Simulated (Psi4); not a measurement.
Psi4 input (wB97X-D/6-31G*):

```
memory 1500 MB

molecule {
1 2
F     0.31620500    1.95607400    0.26513800
C    -0.10717300    0.71087400    0.09284800
C     0.41813500   -0.49801300   -0.05962800
F     1.57550800   -1.09698500   -0.12100700
O    -0.74651600   -1.22183700   -0.17428600
C    -1.46520100    0.07388500   -0.01331500
H    -2.07808400    0.04200200    0.88521200
H    -2.04976900    0.28042300   -0.90752800
symmetry c1
no_reorient
no_com
}

set {
  basis 6-31G*
  reference uks
  scf_type pk
  dft_radial_points 99
  dft_spherical_points 590
  e_convergence 1e-8
  d_convergence 1e-7
  maxiter 150
}

e = energy('wb97x-d')
print_out(f'\nFINAL {e:.10f} DIPOLE {variable("CURRENT DIPOLE")[0]:.6f} {variable("CURRENT DIPOLE")[1]:.6f} {variable("CURRENT DIPOLE")[2]:.6f}\n')
```

Output:

```
   => Loading Basis Set <=

    Name: 6-31G*
    Role: ORBITAL
    Keyword: BASIS
    atoms 1, 4   entry F          line   162 file 6-31gs.gbs
    atoms 2-3, 6 entry C          line   111 file 6-31gs.gbs
    atoms 5      entry O          line   145 file 6-31gs.gbs
    atoms 7-8    entry H          line    44 file 6-31gs.gbs

   => WB97X-D: Empirical Dispersion <=

    Chai and Head-Gordon Dispersion Correction
    Chai, J.-D.; Head-Gordon, M. (2010), J. Chem. Phys., 132: 6615-6620

        s6 =       1.000000

         ---------------------------------------------------------
                                   SCF
               by Justin Turney, Rob Parrish, Andy Simmonett
                          and Daniel G. A. Smith
                              UKS Reference
         ---------------------------------------------------------

  ==> Geometry <==

    Molecular point group: c1
    Full point group: C1

    Geometry (in Angstrom), charge = 1, multiplicity = 2:

       Center              X                  Y                   Z               Mass
    ------------   -----------------  -----------------  -----------------  -----------------
         F            0.316205000000     1.956074000000     0.265138000000    18.998403162730
         C           -0.107173000000     0.710874000000     0.092848000000    12.000000000000
         C            0.418135000000    -0.498013000000    -0.059628000000    12.000000000000
         F            1.575508000000    -1.096985000000    -0.121007000000    18.998403162730
         O           -0.746516000000    -1.221837000000    -0.174286000000    15.994914619570
         C           -1.465201000000     0.073885000000    -0.013315000000    12.000000000000
         H           -2.078084000000     0.042002000000     0.885212000000     1.007825032230
         H           -2.049769000000     0.280423000000    -0.907528000000     1.007825032230

  Running in c1 symmetry.

  Rotational constants: A =      0.18179  B =      0.12399  C =      0.07479 [cm^-1]
  Rotational constants: A =   5449.96067  B =   3717.08283  C =   2242.19472 [MHz]
  Nuclear repulsion =  232.114944685688698

  Charge       = 1
  Multiplicity = 2
  Electrons    = 45
  Nalpha       = 23
  Nbeta        = 22

  ==> Algorithm <==

  SCF Algorithm Type is PK.
  DIIS enabled.
  MOM disabled.
  Fractional occupation disabled.
[...]
      66A      1.669585    67A      1.698872    68A      1.721651
      69A      1.761486    70A      1.810475    71A      1.860259
      72A      1.922358    73A      1.933236    74A      2.052526
      75A      2.062146    76A      2.072246    77A      2.136051
      78A      2.206652    79A      2.212495    80A      2.242599
      81A      2.371483    82A      2.527283    83A      2.600906
      84A      2.629770    85A      2.713071    86A      2.832146
      87A      2.994172    88A      3.117582    89A      3.792518
      90A      3.953249    91A      4.203860    92A      4.373327
      93A      4.695254    94A      5.839712

    Beta Occupied:

       1A    -25.146672     2A    -25.146483     3A    -19.627989
       4A    -10.764132     5A    -10.716982     6A    -10.636082
       7A     -1.636968     8A     -1.618002     9A     -1.492123
      10A     -1.170352    11A     -1.073628    12A     -0.952109
      13A     -0.944843    14A     -0.910042    15A     -0.878103
      16A     -0.826311    17A     -0.816291    18A     -0.793571
      19A     -0.783641    20A     -0.756235    21A     -0.727591
      22A     -0.680880

    Beta Virtual:

      23A     -0.357945    24A     -0.136551    25A     -0.111872
      26A     -0.060870    27A     -0.020669    28A     -0.016764
      29A      0.013135    30A      0.047736    31A      0.146942
      32A      0.246031    33A      0.318644    34A      0.332979
      35A      0.347412    36A      0.348357    37A      0.434119
      38A      0.463312    39A      0.476933    40A      0.503766
      41A      0.530581    42A      0.604317    43A      0.697040
      44A      0.736064    45A      0.774280    46A      0.847081
      47A      0.860769    48A      0.923301    49A      0.944848
      50A      1.020824    51A      1.063360    52A      1.077488
      53A      1.108310    54A      1.168477    55A      1.221830
      56A      1.230011    57A      1.255845    58A      1.283009
      59A      1.300347    60A      1.446610    61A      1.529245
      62A      1.566870    63A      1.574031    64A      1.595546
      65A      1.630902    66A      1.675381    67A      1.703812
      68A      1.725900    69A      1.767182    70A      1.827133
      71A      1.864331    72A      1.926276    73A      1.942146
      74A      2.061689    75A      2.065149    76A      2.078505
      77A      2.151040    78A      2.226875    79A      2.227636
      80A      2.255562    81A      2.379613    82A      2.533028
      83A      2.607851    84A      2.648361    85A      2.716433
      86A      2.837310    87A      2.999480    88A      3.126000
      89A      3.803565    90A      3.964348    91A      4.207503
      92A      4.385641    93A      4.699595    94A      5.843656

    Final Occupation by Irrep:
              A
    DOCC [    22 ]
    SOCC [     1 ]
    NA   [    23 ]
    NB   [    22 ]

  @UKS Final Energy:  -389.87532565718465

   => Energetics <=

    Nuclear Repulsion Energy =            232.1149446856886982
    One-Electron Energy =                -984.8554658806853013
    Two-Electron Energy =                 395.2088208171047654
    DFT Exchange-Correlation Energy =     -32.3417020984508454
    Empirical Dispersion Energy =          -0.0019231808419398
    VV10 Nonlocal Energy =                  0.0000000000000000
    Total Energy =                       -389.8753256571846464

  UHF NO Occupations:
  HONO-2 :   21  A 1.9996164
  HONO-1 :   22  A 1.9986837
  HONO-0 :   23  A 1.0000000
  LUNO+0 :   24  A 0.0013163
  LUNO+1 :   25  A 0.0003836
  LUNO+2 :   26  A 0.0001610
  LUNO+3 :   27  A 0.0000760

Computation Completed

Properties will be evaluated at   0.000000,   0.000000,   0.000000 [a0]

Properties computed using the SCF density matrix

 Multipole Moments:

 ------------------------------------------------------------------------------------
     Multipole            Electronic (a.u.)      Nuclear  (a.u.)        Total (a.u.)
 ------------------------------------------------------------------------------------

 L = 1.  Multiply by 2.5417464519 to convert [e a0] to [Debye]
 Dipole X            :         -0.9511546            0.0000038           -0.9511508
 Dipole Y            :          0.3697315            0.0000113            0.3697428
 Dipole Z            :          0.0341410            0.0000094            0.0341505
 Magnitude           :                                                    1.0210602

 ------------------------------------------------------------------------------------

FINAL -389.8753256572 DIPOLE -0.951151 0.369743 0.034150

*** Psi4 exiting successfully. Buy a developer a beer!
```

The dipole moment of an ion depends on the origin.

The geometry given is a B3LYP-D3(BJ)/def2-TZVP minimum of the species of charge 0 and multiplicity 1, not of this state.
